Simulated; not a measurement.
A nudged elastic band was laid between two geometries of C2H6BClO (11 atoms, charge 0, multiplicity 1).

Computed with RKS CAM-B3LYP-D4/def2-SVP.

| Item | Value |
| --- | --- |
| movable images | 7 |
| climbing image | yes |
| spring | 5.0 eV/Å² |
| optimiser | quadratic models (default) |
| start path | through a guess of the saddle point |
| force threshold | 0.03 eV/Å |
| iteration limit | 60 |
| end points | relaxed |

Image 0:

```xyz
11
Properties=species:S:1:pos:R:3
O 0.027 1.662 1.544
B -0.475 0.827 0.614
C 0.222 -0.564 0.379
C 0.247 -0.979 -1.079
Cl 1.104 0.256 -2.075
H -0.472 2.482 1.637
H -1.477 1.139 0.001
H -0.356 -1.323 0.943
H 1.239 -0.565 0.800
H -0.765 -1.061 -1.496
H 0.771 -1.929 -1.246
```

Image 8:

```xyz
11
Properties=species:S:1:pos:R:3
O -0.219 1.648 1.662
B -0.589 0.759 0.718
C 0.466 -0.293 0.219
C 0.230 -0.800 -1.188
Cl 1.381 -2.105 -1.647
H -0.931 2.233 1.946
H -1.731 0.773 0.300
H 0.393 -1.145 0.922
H 1.490 0.097 0.330
H 0.354 -0.005 -1.936
H -0.778 -1.219 -1.304
```

Problem. What changes between the two ends?

Solution. No bond is made or broken. The dihedral B2–C3–C4–Cl5 goes from 58 to -175°.

Problem. Give the energies along the band, and the barrier.

Solution. The forces met the threshold. The highest image is number 4 of 0 to 8, 0.204 eV above the first end and 0.154 eV above the last; the last end lies 0.049 eV above the first. A vibrational analysis at the climbing image gives one clearly imaginary mode, 130i cm⁻¹: a first-order saddle point.

| image | path coordinate (Å) | energy (eV) | dihedral B2–C3–C4–Cl5 (°) |
| --- | --- | --- | --- |
| 0 | 0.00 | 0.000 | 58 |
| 1 | 0.60 | 0.016 | 67 |
| 2 | 1.20 | 0.074 | 83 |
| 3 | 1.80 | 0.162 | 101 |
| 4 | 2.39 | 0.204 | 119 |
| 5 | 3.06 | 0.159 | 140 |
| 6 | 3.72 | 0.079 | 161 |
| 7 | 4.38 | 0.053 | -180 |
| 8 | 5.04 | 0.049 | -175 |

Problem. What is the geometry of the highest image?

Solution. 
```xyz
11
Properties=species:S:1:pos:R:3:forces:R:3
O -0.392 1.405 1.865 -0.01 0.00 0.00
B -0.525 0.860 0.639 0.02 0.00 -0.01
C 0.412 -0.341 0.256 -0.01 -0.01 0.01
C 0.181 -0.976 -1.116 0.00 0.00 0.00
Cl 1.622 -0.868 -2.189 0.00 0.00 0.00
H -0.986 2.146 2.029 0.00 0.00 0.00
H -1.350 1.312 -0.132 0.00 0.00 0.00
H 0.349 -1.101 1.053 0.01 0.00 0.00
H 1.448 0.033 0.322 0.00 0.01 0.00
H -0.633 -0.485 -1.664 0.00 0.00 0.00
H -0.061 -2.043 -1.042 0.00 0.00 0.00
```

Problem. What are the harmonic wavenumbers there?

Solution. 130i, 17, 232, 295, 420, 483, 676, 750, 848, 936, 998, 1048, 1068, 1161, 1191, 1208, 1266, 1321, 1405, 1464, 1484, 2559, 3060, 3100, 3108, 3168, 3897 cm⁻¹.

The run took 11 min on 2 threads of Arm Neoverse V1, on a shared host, peak memory 0.27 GiB.
